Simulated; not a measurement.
Results of a calculation; reference values are marked as such.
Problem. Valence configurations of Mt I (all share [Rn]). Code: a radial shooting solver on a logarithmic mesh with Libxc functionals. Model: scalar-relativistic Kohn-Sham, PBE, spin-unpolarised, spherical densities, point nucleus. Order these by energy: 5f14 6d7 7s1 7p1; 5f14 6d7 7s2; 5f13 6d7 7s2 7p1; 5f13 6d8 7s2; 5f14 6d8 7s1; 5f14 6d7 7p2; 5f12 6d7 7p4; 5f13.5 6d6.5 7s2 7p1; 5f14 6d6.5 7p2.5; 5f12 6d7 7s2 7p2.

Solution. From the lowest, in eV above it: 5f14 6d7 7s2 0.000; 5f14 6d8 7s1 2.515; 5f14 6d7 7s1 7p1 7.500; 5f14 6d7 7p2 15.635; 5f14 6d6.5 7p2.5 19.270; 5f13.5 6d6.5 7s2 7p1 28.923; 5f13 6d8 7s2 46.648; 5f13 6d7 7s2 7p1 53.361; 5f12 6d7 7s2 7p2 115.86; 5f12 6d7 7p4 136.59. A standard periodic table (an extrapolation for this element) lists [Rn] 5f14 6d7 7s2 as the ground configuration; this level of theory agrees among the configurations tried. The energies are those of spherical spin-averaged densities, not of single terms.

Cost: 10 timed runs behind this needed 0.21 to 0.23 s of wall time each (median 0.22 s), on one thread (processor not recorded).
